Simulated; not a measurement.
The nuclear charge of neutral copernicium is varied continuously with 112 electrons held in [Rn] 5f14 6d10 7s2 (a fixed model configuration). Method: Dirac Kohn-Sham, LDA (Slater exchange, Perdew-Wang correlation), spin-unpolarised, spherical densities, finite nucleus; Fermi nuclear charge, rms radius 6.07 fm (estimated from 0.836 A^(1/3) + 0.57 fm); computed with a radial shooting solver on a logarithmic mesh with Libxc functionals. By the Hellmann-Feynman theorem dE/dZ = E(electron-nucleus)/Z, the electronic potential at the nucleus (averaged over a nucleus of fixed radius).

Z      E (hartree)  E(electron-nucleus)/Z (hartree)   HOMO  e(HOMO) (eV)  <r> HOMO (bohr)
111.8  -47099.6222                         -1165.45  6d5/2        -5.221            1.863
111.9  -47216.2864                         -1167.83  6d5/2        -6.206            1.844
112    -47333.1894                         -1170.23  6d5/2        -7.214            1.826
112.1  -47450.3317                         -1172.62  6d5/2        -8.245            1.809
112.2  -47567.7140                         -1175.02  6d5/2        -9.297            1.793
112.3  -47685.3369                         -1177.43  6d5/2       -10.370            1.777
112.4  -47803.2010                         -1179.85  6d5/2       -11.463            1.762
112.5  -47921.3071                         -1182.27  6d5/2       -12.575            1.747

The central difference of E at Z = 112 is -1170.226 hartree, to compare with the third column; the second derivative is -23.9 hartree.

Run times: 8 timed runs behind this took 0.18 to 0.2 s of wall time each (median 0.19 s), on one thread (processor not recorded).
